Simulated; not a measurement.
```yaml
crystal:
  periodic: [false, false, false]
  atoms:
    - {symbol: Ta, position_ang: [-0.000287, 0.003670, -0.098795]}
    - {symbol: C, position_ang: [1.212744, -0.564845, 1.986598]}
    - {symbol: C, position_ang: [-0.151426, -0.834515, 2.251697]}
    - {symbol: C, position_ang: [-0.854779, 0.392074, 2.216671]}
    - {symbol: C, position_ang: [0.074503, 1.422643, 1.931055]}
    - {symbol: C, position_ang: [1.353747, 0.831238, 1.791659]}
    - {symbol: H, position_ang: [2.008483, -1.303876, 1.904237]}
    - {symbol: H, position_ang: [-0.590775, -1.819439, 2.402351]}
    - {symbol: H, position_ang: [-1.928804, 0.517304, 2.343849]}
    - {symbol: H, position_ang: [-0.158252, 2.479321, 1.809079]}
    - {symbol: H, position_ang: [2.276180, 1.353755, 1.542152]}
    - {symbol: O, position_ang: [1.689960, -0.154850, -1.029535]}
    - {symbol: C, position_ang: [2.599988, 0.662261, -1.676508]}
    - {symbol: H, position_ang: [3.044506, 0.139724, -2.541836]}
    - {symbol: H, position_ang: [3.425955, 0.954641, -0.999370]}
    - {symbol: H, position_ang: [2.106561, 1.584824, -2.033576]}
    - {symbol: O, position_ang: [-0.069497, 1.720238, -0.998061]}
    - {symbol: C, position_ang: [-1.021265, 2.678921, -1.300862]}
    - {symbol: H, position_ang: [-0.771164, 3.185144, -2.249734]}
    - {symbol: H, position_ang: [-1.075300, 3.453201, -0.510591]}
    - {symbol: H, position_ang: [-2.020614, 2.216412, -1.395123]}
    - {symbol: O, position_ang: [-1.906042, 0.015858, -0.473464]}
    - {symbol: C, position_ang: [-2.937002, -0.902408, -0.361424]}
    - {symbol: H, position_ang: [-2.587521, -1.915583, -0.633756]}
    - {symbol: H, position_ang: [-3.774226, -0.622979, -1.026100]}
    - {symbol: H, position_ang: [-3.330172, -0.946475, 0.674916]}
    - {symbol: O, position_ang: [-0.170370, -1.884554, -0.510648]}
    - {symbol: C, position_ang: [0.703363, -2.939802, -0.711700]}
    - {symbol: H, position_ang: [1.614621, -2.596975, -1.236100]}
    - {symbol: H, position_ang: [0.221692, -3.728729, -1.316404]}
    - {symbol: H, position_ang: [1.015171, -3.396197, 0.249353]}
basis:
  gaussian: {orbitals: def2-mTZVPP}
hamiltonian: {xc: {name: B97M-V}}
scf: {lower_state_search: off}
output: {forces: true}
```

```sh
$ dft run in.yaml --threads 4 --pin off --events-out ev --progress --plain --max-ram 6963MiB
```

Output, abridged:

```
Functional definition: B97M-V
3583 factors; their error is unknown
mean field evaluation 1: about -19323.5572 eV, gradient 1.3e2 eV
mean field evaluation 2: about -19153.5818 eV, gradient 3.2e2 eV
mean field evaluation 4: about -19356.7206 eV, gradient 2.8e1 eV
mean field evaluation 8: about -19358.5334 eV, gradient 4.8e-1 eV
mean field evaluation 16: about -19358.4731 eV, gradient 8.7e-2 eV
mean field evaluation 32: about -19358.4731 eV, gradient 6.6e-6 eV
mean field -19358.47308309 eV, -711.4107641593 hartree, gradient 6.6e-6 eV, S^2 0.000000; 0 other end points of the search recorded, 0 dependent functions left out
reference -19358.47316798 eV, -711.4107672790 hartree; 58, 58 occupied and 330, 330 virtual orbitals, 3583 factors
Total energy: -19358.47316798 eV, -711.4107672790 hartree
Atom 0 at    -0.000287     0.003670    -0.098795 Å, force     0.027527     0.033521     0.222964 eV/Å
Atom 1 at     1.212744    -0.564845     1.986598 Å, force     0.175998    -0.154064     0.054329 eV/Å
Atom 2 at    -0.151426    -0.834515     2.251697 Å, force    -0.082637    -0.170138     0.107084 eV/Å
Atom 3 at    -0.854779     0.392074     2.216671 Å, force    -0.191153     0.029947     0.110434 eV/Å
Atom 4 at     0.074503     1.422643     1.931055 Å, force    -0.044396     0.215817     0.064251 eV/Å
Atom 5 at     1.353747     0.831238     1.791659 Å, force     0.189216     0.119453     0.017345 eV/Å
Atom 6 at     2.008483    -1.303876     1.904237 Å, force    -0.374288     0.336992     0.010099 eV/Å
Atom 7 at    -0.590775    -1.819439     2.402351 Å, force     0.204810     0.461142    -0.108862 eV/Å
Atom 8 at    -1.928804     0.517304     2.343849 Å, force     0.499216    -0.061989    -0.103138 eV/Å
Atom 9 at    -0.158252     2.479321     1.809079 Å, force     0.101648    -0.501200     0.022374 eV/Å
Atom 10 at     2.276180     1.353755     1.542152 Å, force    -0.435342    -0.251443     0.082633 eV/Å
Atom 11 at     1.689960    -0.154850    -1.029535 Å, force     0.166723    -0.214116    -0.113356 eV/Å
Atom 12 at     2.599988     0.662261    -1.676508 Å, force     0.368746     0.428086    -0.262670 eV/Å
Atom 13 at     3.044506     0.139724    -2.541836 Å, force    -0.185897     0.182416     0.335588 eV/Å
Atom 14 at     3.425955     0.954641    -0.999370 Å, force    -0.301489    -0.112580    -0.231114 eV/Å
Atom 15 at     2.106561     1.584824    -2.033576 Å, force     0.189888    -0.343940     0.126865 eV/Å
Atom 16 at    -0.069497     1.720238    -0.998061 Å, force     0.168179     0.157020    -0.185446 eV/Å
Atom 17 at    -1.021265     2.678921    -1.300862 Å, force    -0.479264     0.380968    -0.088042 eV/Å
Atom 18 at    -0.771164     3.185144    -2.249734 Å, force    -0.078134    -0.210153     0.361615 eV/Å
Atom 19 at    -1.075300     3.453201    -0.510591 Å, force     0.030246    -0.281660    -0.271211 eV/Å
Atom 20 at    -2.020614     2.216412    -1.395123 Å, force     0.372475     0.188100     0.027267 eV/Å
Atom 21 at    -1.906042     0.015858    -0.473464 Å, force    -0.204486     0.173911    -0.168135 eV/Å
Atom 22 at    -2.937002    -0.902408    -0.361424 Å, force    -0.419196    -0.467112     0.084479 eV/Å
Atom 23 at    -2.587521    -1.915583    -0.633756 Å, force    -0.148167     0.388584     0.102207 eV/Å
Atom 24 at    -3.774226    -0.622979    -1.026100 Å, force     0.359053    -0.092018     0.264774 eV/Å
Atom 25 at    -3.330172    -0.946475     0.674916 Å, force     0.154859     0.025695    -0.376387 eV/Å
Atom 26 at    -0.170370    -1.884554    -0.510648 Å, force    -0.226661    -0.199569    -0.110152 eV/Å
Atom 27 at     0.703363    -2.939802    -0.711700 Å, force     0.452759    -0.430713    -0.070156 eV/Å
Atom 28 at     1.614621    -2.596975    -1.236100 Å, force    -0.340113    -0.137991     0.194108 eV/Å
Atom 29 at     0.221692    -3.728729    -1.316404 Å, force     0.168430     0.331579     0.240576 eV/Å
Atom 30 at     1.015171    -3.396197     0.249353 Å, force    -0.118550     0.175453    -0.340321 eV/Å
Dipole moment:     0.061799     0.035855     0.334242 e Å
Checks for a lower state left out: stability, starts, cluster_reference, orbital_swaps, neighbouring_geometries, increment
```

It took 39 s on 4 threads of Arm Neoverse V2 on a shared host, peak host memory 1.2 GiB.

In the def2 sets Ta takes a core potential; there is no spin–orbit coupling.
